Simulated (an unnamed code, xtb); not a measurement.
One start, two levels: C2H8OSi2 (intended: SMILES [SiH3][SiH]1COC1), positions of Si2 and C5 exchanged.

```xyz
13

Si    -0.3436     1.3891    -1.4668
Si    -0.8610    -0.8434     1.0459
C      1.2012    -0.4216     0.9621
O      0.2142    -0.6629     1.9361
C      0.0980    -0.5802    -0.5105
H     -1.5820     1.2842    -2.2525
H     -0.5095     2.4081    -0.4199
H      0.7715     1.7655    -2.3481
H      0.3126    -1.7897    -1.3181
H      1.9819    -1.2110     0.9863
H      1.6196     0.6017     1.0677
H     -1.2653    -1.8751     1.1181
H     -1.6375    -0.0644     1.1999
```
Charge 0, spin multiplicity 1.

With GFN2-xTB (xtb) the first stationary point (minimum) lies 266.7 kcal/mol below the start; it is an isomer of the intended structure, the exchange having already given Si2 and C5 each other's neighbours (against the intended bonds: lost Si1–Si2, Si2–C3, Si2–H9, O4–C5 …; formed Si1–C5, Si2–O4, Si2–H12, Si2–H13 …), SMILES [SiH3][C@H]1CO[SiH2]1; point group C1.

Problem. What does PBE0/def2-TZVP, restricted in the unnamed code give from the same start?

Solution. The same connectivity: the first stationary point (minimum) lies 215.1 kcal/mol below the start; it is the same isomer (against the intended bonds: lost Si1–Si2, Si2–C3, Si2–H9, O4–C5 …; formed Si1–C5, Si2–O4, Si2–H12, Si2–H13 …), SMILES [SiH3][C@H]1CO[SiH2]1; point group C1.
Bonds (Å): Si1–C5 1.864, Si1–H6 1.488, Si1–H7 1.488, Si1–H8 1.489, Si2–O4 1.666, Si2–C5 1.876, Si2–H12 1.488, Si2–H13 1.488, C3–O4 1.445, C3–C5 1.556, C3–H10 1.093, C3–H11 1.095, C5–H9 1.092; angles (°): C5–Si1–H6 110.3, C5–Si1–H7 109.5, C5–Si1–H8 111.5, H6–Si1–H7 108.9, H6–Si1–H8 108.4, H7–Si1–H8 108.1, O4–Si2–C5 82.4, O4–Si2–H12 114.4, O4–Si2–H13 114.1, C5–Si2–H12 117.8, C5–Si2–H13 118.4, H12–Si2–H13 108.0, O4–C3–C5 102.4, O4–C3–H10 110.0 (the first ones only). PBE0: The intended structure (SMILES [SiH3][SiH]1COC1) lies 36.7 kcal/mol higher at this level. Bonds are judged by distance (1.2 times the sum of covalent radii, 1.32 for bridging hydrogen, 1.5 where pieces are held stiffly; atoms across a flat four-ring of two O, N, S or halogen bridges, and doubly bridged s-block atoms, are not joined).
